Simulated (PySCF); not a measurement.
The same groups moved round the core (silole methyl+methyl+methyl+methyl). All species are isolated molecules in the gas phase. Strings in code marks are SMILES.

These are ωB97X-D3(BJ)/def2-TZVP // B3LYP-D3(BJ)/def2-SVP in PySCF values and carry that method's errors. Delta-SCF ions had no search for a lower state. Excitations are Tamm–Dancoff values on a coarser integration grid. The basis has no diffuse functions, so Rydberg states are missing or too high.

| species | HOMO (eV) | HOMO–LUMO gap (eV) | brightest of the four lowest singlets (TDA) (eV) | vertical ionisation energy (Delta-SCF) (eV) |
|---|---|---|---|---|
| `C1(C)=C(C)C(C)=C(C)[SiH2]1` | -8.14 | 9.28 | 4.57 | 7.70 |
| `CC1=C(C)[Si](C)(C)C=C1` | ___ | 9.44 | 4.71 | ___ |
| `CC1=CC(C)=C(C)[Si@@H]1C` | ___ | 9.33 | 4.61 | 7.74 |
| `C1=C([Si](C)(C(C)=C1)C)C` | -8.20 | ___ | 4.61 | 7.78 |
| `CC1=C[Si@@H](C)C(C)=C1C` | -8.29 | 9.38 | 4.66 | 7.85 |
| `CC1=C[Si](C)(C)C(C)=C1` | -8.37 | ___ | 4.75 | 7.93 |
| `CC1=C[Si](C)(C)C=C1C` | -8.47 | ___ | 6.83 | ___ |

Task: Some entries are withheld; supply them.

Result: 
- `CC1=C(C)[Si](C)(C)C=C1`, HOMO (eV): -8.32
- `CC1=C(C)[Si](C)(C)C=C1`, vertical ionisation energy (Delta-SCF) (eV): 7.89
- `CC1=CC(C)=C(C)[Si@@H]1C`, HOMO (eV): -8.18
- `C1=C([Si](C)(C(C)=C1)C)C`, HOMO–LUMO gap (eV): 9.32
- `CC1=C[Si](C)(C)C(C)=C1`, HOMO–LUMO gap (eV): 9.50
- `CC1=C[Si](C)(C)C=C1C`, HOMO–LUMO gap (eV): 9.53
- `CC1=C[Si](C)(C)C=C1C`, vertical ionisation energy (Delta-SCF) (eV): 8.04
